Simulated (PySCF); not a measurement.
**At⁴²⁺: ionisation energy**

At⁴²⁺ [Kr] 4d7 [4d3/2^4 4d5/2^3, M_J = 9/2] → At⁴³⁺ [Kr] 4d6 [4d3/2^4 4d5/2^2, M_J = 4], as a difference of total energies. Calculation: PySCF 2.14, in an uncontracted even-tempered set (16 s from 5.3 bohr⁻², ratio 2.8; 14 p from 6.9 bohr⁻², ratio 2.8; 9 d from 6.9 bohr⁻², ratio 2.8; 3 f from 29 bohr⁻², ratio 3); the two-component X2C-1e Hamiltonian. Correlated levels: [Ar] 3d10 frozen; the 90 highest virtual spinors dropped. "Screened" scales the spin-orbit matrix elements by Boettger's factors to mimic the two-electron term; Breit and QED terms are absent.

| method | ionisation energy (eV) |
| --- | --- |
| GHF (spin-free) | 2148.9 |
| GMP2 (spin-free) | 2149.2 |
| GHF (screened spin-orbit) | 2138.4 |
| GMP2 (screened spin-orbit) | 2138.3 |

Breit and QED terms and the two-electron picture change are absent.

The spin-free rows relax to the high-spin LS determinant and lack the spin-orbit shift.

The labels give the starting determinants; with spin-orbit coupling the two ends relaxed to ⟨J²⟩ = 24.75, ⟨L²⟩ = 16.18, ⟨S²⟩ = 2.62 and ⟨J²⟩ = 20.01, ⟨L²⟩ = 13.12, ⟨S²⟩ = 2.95.

For comparison: 2139 ± 4 eV (theoretical estimate listed by NIST; NIST Atomic Spectra Database, ionization energies).
